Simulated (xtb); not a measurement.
xtb input (GFN-FF):

```bash
xtb mol.xyz --gfnff --opt tight --chrg 0 --uhf 0
```
mol.xyz:
```
2

Pb    -0.00000000    -0.00000000    -0.37640212
S      0.00000000     0.00000000     1.92906087
```

Output:

```
           -------------------------------------------------
          |                Calculation Setup                |
           -------------------------------------------------

          ==================== Thresholds ====================
          CN  :   150.00000
          rep :   500.00000
          disp:  2500.00000
          HB1 :   250.00000
          HB2 :   450.00000

          Pauling EN used:
          Z :16  EN :  2.58
          Z :82  EN :  2.33
          electric field strengths (au): 0.000

           -------------------------------------------------
          |           Force Field Initialization            |
           -------------------------------------------------

          distances ...
          ----------------------------------------
          generating topology and atomic info file ...
          pair mat ...
          computing topology distances matrix with Floyd-Warshall algo ...
          making topology EEQ charges ...
          #fragments for EEQ constrain: 1
          ----------------------------------------
          generating topology and atomic info file ...
          pair mat ...
          computing topology distances matrix with Floyd-Warshall algo ...
          making topology EEQ charges ...
          #fragments for EEQ constrain: 1
          rings ...
          # BATM   0
          # H in HB   0
          doing iterative Hueckel for 1 subsystem(s) ...

  atom   neighbors  erfCN metchar sp-hybrid imet pi  qest     coordinates
    1  Pb      1    0.98   0.00         1    0    0   0.253   -0.000000   -0.000000   -0.711297
    2  S       1    0.98   0.00         1    0    0  -0.253    0.000000    0.000000    3.645397

          #atoms :   2
          #bonds :   1
          #angl  :   0
          #tors  :   0
          #nmol  :   1
          #optfrag :   1
           -------------------------------------------------
          |                   G F N - F F                   |
          |          A general generic force-field          |
          |                  Version 1.0.3                  |
           -------------------------------------------------
          Number of HB bonds (bound hydrogen)     0
          Number of HB bonds (unbound hydrogen)   0
          Number of XB bonds                      0

 E+G (total)                   0 d,  0 h,  0 min,  0.000 sec
 distance/D3 list               ...        0 min,  0.000 sec (  1.303%)
 non bonded repulsion           ...        0 min,  0.000 sec (  4.975%)
 dCN                            ...        0 min,  0.000 sec (  2.850%)
 EEQ energy and q               ...        0 min,  0.000 sec ( 20.821%)
 D3                             ...        0 min,  0.000 sec ( 26.151%)
 EEQ gradient                   ...        0 min,  0.000 sec ( 11.409%)
 bonds                          ...        0 min,  0.000 sec (  7.904%)
 bend and torsion               ...        0 min,  0.000 sec (  0.965%)
 bonded ATM                     ...        0 min,  0.000 sec (  0.560%)
 HB/XB (incl list setup)        ...        0 min,  0.000 sec ( 13.916%)

         :::::::::::::::::::::::::::::::::::::::::::::::::::::
         ::                     SUMMARY                     ::
         :::::::::::::::::::::::::::::::::::::::::::::::::::::
         :: total energy              -0.092157526055 Eh    ::
         :: gradient norm              0.009304544502 Eh/a0 ::
         ::.................................................::
         :: bond energy               -0.082095659964 Eh    ::
         :: angle energy               0.000000000000 Eh    ::
         :: torsion energy             0.000000000000 Eh    ::
         :: repulsion energy           0.012408295855 Eh    ::
         :: electrostat energy        -0.021801129353 Eh    ::
         :: dispersion energy         -0.000669032594 Eh    ::
         :: HB energy                  0.000000000000 Eh    ::
         :: XB energy                  0.000000000000 Eh    ::
         :: bonded atm energy          0.000000000000 Eh    ::
         :: external energy            0.000000000000 Eh    ::
         :: add. restraining           0.000000000000 Eh    ::
         :: total charge               0.000000000000 e     ::
         :::::::::::::::::::::::::::::::::::::::::::::::::::::

      -----------------------------------------------------------
     |                   =====================                   |
     |                        A N C O P T                        |
     |                   =====================                   |
     |               Approximate Normal Coordinate               |
     |                Rational Function Optimizer                |
      -----------------------------------------------------------
      -----------------------------------------------------------
     |                   =====================                   |
     |                        A N C O P T                        |
     |                   =====================                   |
     |               Approximate Normal Coordinate               |
     |                Rational Function Optimizer                |
      -----------------------------------------------------------

          ...................................................
          :                      SETUP                      :
          :.................................................:
          :   optimization level             tight          :
          :   max. optcycles                   200          :
          :   ANC micro-cycles                  20          :
          :   degrees of freedom                 1          :
          :.................................................:
          :   RF solver                   davidson          :
          :   write xtbopt.log                true          :
          :   linear (good luck)              true          :
          :   energy convergence         0.1000000E-05 Eh   :
          :   grad. convergence          0.8000000E-03 Eh/α :
          :   maxmium RF displ.          1.0000000          :
          :   Hlow (freq-cutoff)         0.1000000E-01      :
          :   Hmax (freq-cutoff)         5.0000000          :
          :   S6 in model hess.         20.0000000          :
          ...................................................

generating ANC from exact Hessian ...
Using GFN-FF Lindh-Hessian
 Shifting diagonal of input Hessian by    0.0000000000000000
 Lowest  eigenvalues of input Hessian
    0.000000    0.000000    0.000000    0.000000    0.000000    0.112523
 Highest eigenvalues
    0.000000    0.000000    0.000000    0.000000    0.000000    0.112523

........................................................................
.............................. CYCLE    1 ..............................
........................................................................
     iter. time                 ...        0 min,  0.000 sec
 * total energy  :    -0.0921575 Eh     change        0.0000000E+00 Eh
   gradient norm :     0.0093045 Eh/α   predicted     0.0000000E+00 (   0.00%)
   displ. norm   :     0.0821324 α      lambda       -0.7642012E-03
   maximum displ.:     0.0821324 α      in ANC's #1, #1, #1, ...

........................................................................
.............................. CYCLE    2 ..............................
........................................................................
     iter. time                 ...        0 min,  0.000 sec
 * total energy  :    -0.0918258 Eh     change        0.3317025E-03 Eh
   gradient norm :     0.0183163 Eh/α   predicted    -0.3846799E-03 (-215.97%)
   displ. norm   :     0.0543041 α      lambda       -0.9946458E-03
   maximum displ.:     0.0543041 α      in ANC's #1, #1, #1, ...

........................................................................
.............................. CYCLE    3 ..............................
........................................................................
     iter. time                 ...        0 min,  0.000 sec
 * total energy  :    -0.0922964 Eh     change       -0.4705779E-03 Eh
   gradient norm :     0.0005715 Eh/α   predicted    -0.4987903E-03 (   6.00%)
   displ. norm   :     0.0024648 α      lambda       -0.9383501E-06
   maximum displ.:     0.0024648 α      in ANC's #1, #1, #1, ...

........................................................................
.............................. CYCLE    4 ..............................
........................................................................
     iter. time                 ...        0 min,  0.000 sec
 * total energy  :    -0.0922968 Eh     change       -0.4189670E-06 Eh
   gradient norm :     0.0002324 Eh/α   predicted    -0.4695818E-06 (  12.08%)
   displ. norm   :     0.0007126 α      lambda       -0.1090526E-06
   maximum displ.:     0.0007126 α      in ANC's #1, #1, #1, ...

   *** GEOMETRY OPTIMIZATION CONVERGED AFTER 4 ITERATIONS ***

------------------------------------------------------------------------
 total energy gain   :        -0.0001393 Eh       -0.0874 kcal/mol
 total RMSD          :         0.0214205 a0        0.0113 Å
 total power (kW/mol):        -0.0914294 (step) -276.1917 (real)
------------------------------------------------------------------------

 ANCopt (total)                0 d,  0 h,  0 min,  0.001 sec
 optimizer setup                ...        0 min,  0.000 sec ( 13.416%)
 model hessian                  ...        0 min,  0.000 sec (  3.356%)
 ANC generation                 ...        0 min,  0.000 sec ( 21.066%)
 coordinate transformation      ...        0 min,  0.000 sec (  3.783%)
 single point calculation       ...        0 min,  0.000 sec ( 10.528%)
 optimization log               ...        0 min,  0.000 sec ( 13.681%)
 hessian update                 ...        0 min,  0.000 sec (  0.724%)
 rational function              ...        0 min,  0.000 sec ( 17.400%)

================
 final structure:
================
2
 xtb: 6.7.1
Pb           0.00000000000000        0.00000000000000       -0.36506687945968
S            0.00000000000000        0.00000000000000        1.91772562945968
Note: The following floating-point exceptions are signalling: IEEE_DIVIDE_BY_ZERO IEEE_UNDERFLOW_FLAG IEEE_DENORMAL
normal termination of xtb

 Bond Distances (Angstroems)
 ---------------------------
Pb1-S2=2.2828        S2-Pb1=2.2828
 Pb S  Rav=2.2828 sigma=0.0000  Rmin=2.2828  Rmax=2.2828     1

 selected bond angles (degree)
 --------------------

 selected dihedral angles (degree)
 ---------------------------------

           -------------------------------------------------
          |                Final Singlepoint                |
           -------------------------------------------------
         :::::::::::::::::::::::::::::::::::::::::::::::::::::
         ::                     SUMMARY                     ::
         :::::::::::::::::::::::::::::::::::::::::::::::::::::
         :: total energy              -0.092296820515 Eh    ::
         :: gradient norm              0.000232413698 Eh/a0 ::
         ::.................................................::
         :: bond energy               -0.083442401368 Eh    ::
         :: angle energy               0.000000000000 Eh    ::
         :: torsion energy             0.000000000000 Eh    ::
         :: repulsion energy           0.013821729765 Eh    ::
         :: electrostat energy        -0.022007011085 Eh    ::
         :: dispersion energy         -0.000669137826 Eh    ::
         :: HB energy                  0.000000000000 Eh    ::
         :: XB energy                  0.000000000000 Eh    ::
         :: bonded atm energy          0.000000000000 Eh    ::
         :: external energy            0.000000000000 Eh    ::
         :: add. restraining           0.000000000000 Eh    ::
         :: total charge               0.000000000000 e     ::
         :::::::::::::::::::::::::::::::::::::::::::::::::::::

           -------------------------------------------------
          |                Property Printout                |
           -------------------------------------------------

molecular dipole:
                 x           y           z       tot (Debye)
 q only:        0.000       0.000      -1.363       3.465
           -------------------------------------------------
          |                Geometry Summary                 |
           -------------------------------------------------

      molecular mass/u    :      239.2816955
   center of mass at/Å    :        0.0000000       0.0000000      -0.0591628
  moments of inertia/u·Å² :        0.0000000E+00   0.1447028E+03   0.1447028E+03
rotational constants/cm⁻¹ :             Infinity   0.1164983E+00   0.1164983E+00

 * 1 selected distances

     #   Z          #   Z                                           value/Å
     0   0          0   0                                         0.0000000 (max)

 * 0 distinct bonds (by element types)

   Z      Z             #   av. dist./Å        max./Å        min./Å

optimized geometry written to: xtbopt.xyz

           -------------------------------------------------
          | TOTAL ENERGY               -0.092296820515 Eh   |
          | GRADIENT NORM               0.000232413698 Eh/α |
           -------------------------------------------------
########################################################################
[WARNING] Runtime exception occurred
-1- gfnff_setup: Could not read topology file.
########################################################################

------------------------------------------------------------------------
------------------------------------------------------------------------
 total:
 SCF:
 ANC optimizer:
```
